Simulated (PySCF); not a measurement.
ClHg (SMILES [Cl][Hg]), doublet, geometry from GFN2-xTB (such geometries of metal compounds can be far from the true shape) (the spin is typed, not shown lowest) (core potentials on Hg), atoms displaced at random by about 0.08 Å a coordinate.

Here is a job for PySCF.
```python
from pyscf import gto, scf, dft

mol = gto.Mole()
mol.atom = '''
    Hg    0.01949867    0.00269782   -0.43751433
    Cl   -0.11906540   -0.09243463    2.07917501
'''
mol.basis = 'def2-svp'
mol.ecp = {'Hg': 'def2-svp'}
mol.spin = 1
mol.verbose = 4
mol.build()

mf = dft.UKS(mol)
mf.xc = 'pbe0'
mf.kernel()
g = mf.nuc_grad_method()
grad = g.kernel()
```

### Question
What does this run give for the number of basis functions, <S^2>, nuclear repulsion energy, dipole moment, HOMO energy, Mulliken (on the basis functions themselves) charges in atom order?

### Answer

```
Property                                                                          Value
------------------------------------------------------------------  -------------------
number of basis functions                                                            50
<S^2>                                                                             0.756
nuclear repulsion energy                                                     71.3319 Eh
dipole moment                                                                    2.94 D
HOMO energy                                                                    -7.30 eV
Mulliken (on the basis functions themselves) charges in atom order  Hg1 0.28, Cl2 -0.28
```

These values belong to the state on which the SCF converged, which isn't shown to be the lowest.
